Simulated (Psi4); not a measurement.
The aim was a calculation of FK, charge -1, doublet, at the geometry of the source list (a state made from the parent by changing its charge; the spin is typed, not shown lowest) (a gas-phase anion, which may not be bound at this level) with R2SCAN/def2-SVP in Psi4 1.11.

The Psi4 input:
```
memory 2 GB

molecule mol {
-1 2
K    -0.539800   -0.445200   -0.729200
F     0.539800    0.445200    0.729200
}

set {
  basis def2-svp
}

energy('r2scan')
print_variables()
```

What the program printed (banner, timings and long lists left out):

```
  Energy threshold   = 1.00e-06
  Density threshold  = 1.00e-06
  Integral threshold = 1.00e-12

  ==> Primary Basis <==

  Basis Set: DEF2-SVP
    Blend: DEF2-SVP
    Number of shells: 16
    Number of basis functions: 38
    Number of Cartesian functions: 41
    Spherical Harmonics?: true
    Max angular momentum: 2

Traceback (most recent call last):
  File "psi4", line 375, in <module>
  File "<string>", line 22, in <module>
  File "site-packages/psi4/driver/driver.py", line 533, in energy
  File "site-packages/psi4/driver/procrouting/proc.py", line 2760, in run_scf
  File "site-packages/psi4/driver/procrouting/proc.py", line 1939, in scf_helper
  File "site-packages/psi4/driver/procrouting/proc.py", line 1438, in scf_wavefunction_factory

RuntimeError:
Fatal Error: RHF: RHF reference is only for singlets.
The most recent 5 function calls were:

psi::PsiException::PsiException(std::__cxx11::basic_string<char, std::char_traits<char>, std::allocator<char> >, char const*, int)

Printing out the relevant lines from the Psithon --> Python processed input file:
    K    -0.539800   -0.445200   -0.729200
    F     0.539800    0.445200    0.729200
    ""","mol")
    core.IO.set_default_namespace("mol")
    core.set_global_option("BASIS", "def2-svp")
--> energy('r2scan')
    print_variables()

!----------------------------------------------------------------------------------!
!                                                                                  !
! Fatal Error: RHF: RHF reference is only for singlets.                            !
! The most recent 5 function calls were:                                           !
! psi::PsiException::PsiException(std::__cxx11::basic_string<char,                 !
!     std::char_traits<char>, std::allocator<char> >, char const*, int)            !
!                                                                                  !
!----------------------------------------------------------------------------------!
```

### Question
What went wrong, and how is it mended?

### Answer
The reference was left at its restricted default for an open shell. The program stops before any SCF cycle: `Fatal Error: RHF: RHF reference is only for singlets.`. Mend: set reference uhf or uks.
```diff
   basis def2-svp
+  reference uks
 }
```
The mended run converges to -699.56313 Eh.
